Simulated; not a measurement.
Values are calculated unless marked as measured or tabulated.
Correlation energies from several functionals, in hartree. Species: In3+ [Kr] 4d10; Ac2+ [Rn] 7s1. Level of theory: non-relativistic Kohn-Sham, LDA (Slater exchange, Perdew-Wang correlation), spin-polarised, spherical densities, point nucleus (a radial shooting solver on a logarithmic mesh with Libxc functionals). Every spin shell is full or empty, so the densities are truly spherical. Functionals are evaluated on that one density, not self-consistently.

functional,In3+,Ac2+
PW92,-4.5277,-9.2126
VWN5,-4.5478,-9.2490
PBE,-2.5196,-5.4370
P86,-2.8471,-6.1146
PW91,-2.7240,-5.8334
AM05,-4.2206,-8.6953
SCAN,-2.4982,-5.4782
r2SCAN,-2.5115,-5.4988
Tao-Mo,-2.4346,-5.3202

Cost: of two timed runs behind this, the shorter needed 0.28 s of wall time and the longer 0.45 s, on one thread (processor not recorded).
